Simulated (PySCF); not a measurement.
H2F4Ga2, singlet, at the geometry of the source list; DF-HF/def2-SVP (PySCF).

Here is a job for PySCF.
```python
from pyscf import gto, scf

mol = gto.M(
    atom='''
Ga    1.26510000    0.00000000    0.00000000
Ga   -1.26510000    0.00000000   -0.00000000
H    -0.00000000    1.33270000   -0.00000000
F     2.08290000   -0.00000000    1.52740000
F     2.08290000   -0.00000000   -1.52740000
H    -0.00000000   -1.33270000   -0.00000000
F    -2.08290000   -0.00000000    1.52740000
F    -2.08290000   -0.00000000   -1.52740000
''',
    basis='def2-svp',
    verbose=4,
    symmetry=True,
    symmetry_subgroup='C2v',
)

mf = scf.RHF(mol)
mf = mf.density_fit(auxbasis='def2-universal-jkfit')
mf.kernel()
mf.analyze()
```

It wrote (shortened):

```
PySCF version 2.14.0

[INPUT] verbose = 4
[INPUT] num. atoms = 8
[INPUT] num. electrons = 100
[INPUT] charge = 0
[INPUT] spin (= nelec alpha-beta = 2S) = 0
[INPUT] symmetry True subgroup C2v
[INPUT] Mole.unit = angstrom
[INPUT] Symbol           X                Y                Z      unit          X                Y                Z       unit  Magmom
[...]
nuclear repulsion = 816.584067620146
point group symmetry = D2h, use subgroup C2v
symmetry origin: [0. 0. 0.]
symmetry axis x: [ 0. -1.  0.]
symmetry axis y: [ 0.00000000e+00  1.11022302e-16 -1.00000000e+00]
symmetry axis z: [1. 0. 0.]
num. orbitals of irrep A1 = 54
num. orbitals of irrep A2 = 15
num. orbitals of irrep B1 = 26
num. orbitals of irrep B2 = 35
number of shells = 54
number of NR pGTOs = 258
number of NR cGTOs = 130
basis = def2-svp
ecp = {}

******** <class 'pyscf.df.df_jk.DFSymAdaptedRHF'> ********
method = DFSymAdaptedRHF
initial guess = minao
damping factor = 0
level_shift factor = 0
DIIS = <class 'pyscf.scf.diis.CDIIS'>
diis_start_cycle = 1
diis_space = 8
diis_damp = 0
SCF conv_tol = 1e-09
SCF conv_tol_grad = None
SCF max_cycles = 50
direct_scf = False
Freeze 0 electrons in irreps []
    100 free electrons in irreps A1 A2 B1 B2
Set gradient conv threshold to 3.16228e-05
Initial guess from minao.
******** <class 'pyscf.df.df.DF'> ********
auxbasis = def2-universal-jkfit
init E= -4243.39814506142
HOMO (B1) = -0.341727409925203  LUMO (A1) = -0.0916968852211801  gap/eV = 6.80368
cycle= 1 E= -4244.51461271076  delta_E= -1.12  |g|= 1.05  |ddm|= 3.02
HOMO (B1) = -0.524801504810071  LUMO (A1) = -0.0149693000468041  gap/eV = 13.87324
cycle= 2 E= -4244.65256114341  delta_E= -0.138  |g|= 0.753  |ddm|= 1.25
HOMO (B1) = -0.527103736377251  LUMO (A1) = 0.0133938120164245  gap/eV = 14.70769
cycle= 3 E= -4244.73983115523  delta_E= -0.0873  |g|= 0.0524  |ddm|= 0.508
HOMO (B1) = -0.513467319736589  LUMO (A1) = 0.0304041436968334  gap/eV = 14.79950
cycle= 4 E= -4244.74091186292  delta_E= -0.00108  |g|= 0.0147  |ddm|= 0.079
HOMO (B1) = -0.51403033156691  LUMO (A1) = 0.031505948463129  gap/eV = 14.84480
cycle= 5 E= -4244.74097534774  delta_E= -6.35e-05  |g|= 0.00505  |ddm|= 0.0208
HOMO (B1) = -0.51459815668899  LUMO (A1) = 0.0311348557302717  gap/eV = 14.85015
cycle= 6 E= -4244.74097930943  delta_E= -3.96e-06  |g|= 0.000813  |ddm|= 0.00391
HOMO (B1) = -0.514670065882221  LUMO (A1) = 0.0311377982542478  gap/eV = 14.85219
cycle= 7 E= -4244.74097966268  delta_E= -3.53e-07  |g|= 0.000217  |ddm|= 0.0013
HOMO (B1) = -0.514631799049988  LUMO (A1) = 0.0311716048727879  gap/eV = 14.85207
cycle= 8 E= -4244.74097969768  delta_E= -3.5e-08  |g|= 4.37e-05  |ddm|= 0.000515
HOMO (B1) = -0.514627817255722  LUMO (A1) = 0.0311744165984456  gap/eV = 14.85204
cycle= 9 E= -4244.74097969891  delta_E= -1.23e-09  |g|= 5.39e-06  |ddm|= 0.000108
HOMO (B1) = -0.514627680185368  LUMO (A1) = 0.0311744842054242  gap/eV = 14.85203
cycle= 10 E= -4244.74097969892  delta_E= -9.09e-12  |g|= 8.35e-07  |ddm|= 1.05e-05
HOMO (B1) = -0.514627736407625  LUMO (A1) = 0.031174464352258  gap/eV = 14.85203
Extra cycle  E= -4244.74097969892  delta_E= 2.73e-12  |g|= 3.55e-07  |ddm|= 1.23e-06
converged SCF energy = -4244.74097969892
**** SCF Summaries ****
Total Energy =                       -4244.740979698919546
Nuclear Repulsion Energy =             816.584067620146243
One-electron Energy =                -7555.071471707519777
Two-electron Energy =                 2493.746424388453761
Two-electron Coulomb Energy =         2682.143946363008581
DFT Exchange-Correlation Energy =     -188.397521974554820
HOMO-LUMO gap [eV] =                    14.852034375442702
Wave-function symmetry = A1
occupancy for each irrep:     A1   A2   B1   B2
                              23    4    9   14
**** MO energy ****
[...]
 ** Mulliken pop on meta-lowdin orthogonal AOs  **
 ** Mulliken pop  **
 ** Mulliken atomic charges  **
charge of    0Ga =      1.15687
charge of    1Ga =      1.15687
charge of    2H =     -0.11020
charge of    3F =     -0.52334
charge of    4F =     -0.52334
charge of    5H =     -0.11020
charge of    6F =     -0.52334
charge of    7F =     -0.52334
Dipole moment(X, Y, Z, Debye): -0.00000,  0.00000, -0.00000
```
